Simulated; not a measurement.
Reactions of `F[SiH2]S[SiH](F)F`.

Program: an electronic-structure code. Geometries: PBE0-D4/def2-TZVP. ΔE: electronic, gas phase. CCSD(T)/CBS is the MP2 limit (def2-TZVPP, def2-QZVPP) plus CCSD(T) − MP2 in def2-TZVPP, frozen cores. This one scheme is used for every species. Functionals use def2-TZVPP. For Ge, Se outer-core shells are correlated without core-valence functions, which leaves a few kJ/mol of doubt a bond. Scalar relativity is left out up to krypton. Each species was taken in one conformer, which may not be the lowest.

| reaction | HF/CBS(def2) (kJ/mol) | MP2/CBS(def2) (kJ/mol) | CCSD/CBS(def2) (kJ/mol) | ωB97X-V (kJ/mol) | CCSD(T)/CBS(def2) (kJ/mol) |
| --- | --- | --- | --- | --- | --- |
| `F[SiH2]S[SiH](F)F` + CH₃OH → `CO[SiH](F)S[SiH2]F` + H–F | 48 | 28 | 34 | 36 | 31 |
| `F[SiH2]S[SiH](F)F` + ethylene → `C=C[SiH2]S[SiH](F)F` + H–F | 156 | 120 | 128 | 129 | 124 |
| `F[SiH2]S[SiH](F)F` + `F[CH2][AlH2]` → `FC[SiH](F)F` + `F[SiH2][S][AlH2]` | -77 | -71 | -71 | -68 | -71 |
| `F[SiH2]S[SiH](F)F` + `FC(F)(F)OBCl` → `F[SiH](F)S[SiH3]` + `FB(Cl)OC(F)(F)F` | 9 | 16 | 12 | 6 | 11 |
| `F[SiH2]S[SiH](F)F` + CH₃OH → `CO[SiH2]S[SiH](F)F` + H–F | 50 | 30 | 36 | 37 | 33 |
| `F[SiH2]S[SiH](F)F` → `F[SiH](F)S` + `F[SiH]` | 258 | 295 | 269 | 279 | 273 |
| `F[SiH2]S[SiH](F)F` + HCl → `F[SiH](F)S[SiH2]Cl` + H–F | 56 | 32 | 40 | 42 | 38 |
| `F[SiH2]S[SiH](F)F` + `C=[CH][GeH]1[CH2][CH2]1` → `C=C[SiH2]S[SiH](F)F` + `[F][GeH]1[CH2][CH2]1` | 71 | 84 | 80 | 67 | 80 |
| `F[SiH2]S[SiH](F)F` + `B[CH]([SiH3])[GeH3]` → `BC([SiH3])[SiH2]F` + `F[SiH](F)[S][GeH3]` | -13 | 0 | -3 | -8 | -2 |
| `F[SiH2]S[SiH](F)F` + `N[SiH2][SeH]` → `F[SiH](F)[SeH]` + `N[SiH2]S[SiH2]F` | 4 | 0 | 1 | 1 | 0 |

Largest T1 diagnostic: 0.015, for `F[SiH]`.

Wall times of runs on species here (2 to 13 atoms): PBE0-D4/def2-TZVPP single point (25 runs), 0.15 to 5.5 s each on 2 to 4 threads, plus one NVIDIA H100 GPU for 4 of the runs; PBE0-D4/def2-TZVP vibrational analysis (15 runs), 1.2 s to 2.9 min each on 2 to 4 threads, plus one NVIDIA H100 GPU for one of the runs. They ran on various AMD EPYC, Arm Neoverse and Intel Xeon processors (where recorded). Some hosts and some GPUs were shared with other jobs. The program was a development build.
